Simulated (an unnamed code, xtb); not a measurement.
Final energies of C2H6OSi2 (drawn as C1=C[SiH2][SiH2]O1), multiplicity 1 in kcal/mol relative to the start "bond C1-H6 stretched by 1.4 A", each level at its own relaxed geometry (xtb for GFN2-xTB, else the unnamed code in def2-TZVP; the unnamed code runs restricted). Saddle points were followed down their imaginary modes. A star marks a level that ends at another structure (bonds, symmetry or shape) than B3LYP (VWN5). These are local relaxations, not a global search.

The structure taken as zero, at B3LYP (VWN5)/def2-TZVP:

```xyz
11

C     -0.0314     1.4986    -0.3181
C     -1.1446     0.7741    -0.1270
Si    -0.8901    -1.0333     0.2495
Si     1.4206    -0.6494     0.0913
O      1.2369     1.0047    -0.2549
H     -0.0342     2.5607    -0.5442
H     -2.0965     1.2844    -0.2040
H     -1.3907    -1.4512     1.5827
H     -1.4683    -1.9509    -0.7637
H      2.2380    -0.7681     1.3210
H      2.1602    -1.2694    -1.0325
```
Charge 0, spin multiplicity 1.

| start | ends at B3LYP (VWN5) as | GFN2-xTB | PBE | B3LYP (VWN5) |
|---|---|---|---|---|
| positions of C2 and O5 exchanged | C#C[SiH2][SiH2]O (C1) | 31.1* | 23.6 | 17.7 |
| bond C1-H6 stretched by 1.4 A | same bonds (Cs) | 0.0 | 0.0 | 0.0 |

* positions of C2 and O5 exchanged, GFN2-xTB: lost C–O, C–Si, C–H, Si–O; formed C–Si, Si–O, O–H (bonds: 1 C–C, 1 C–H, 1 C–Si, 1 H–O, 4 H–Si, 1 O–Si, 1 Si–Si) (C1); against B3LYP (VWN5): Si–Si 2.30 against 2.35 Å; C–Si–Si–O torsions 9° against 66°.
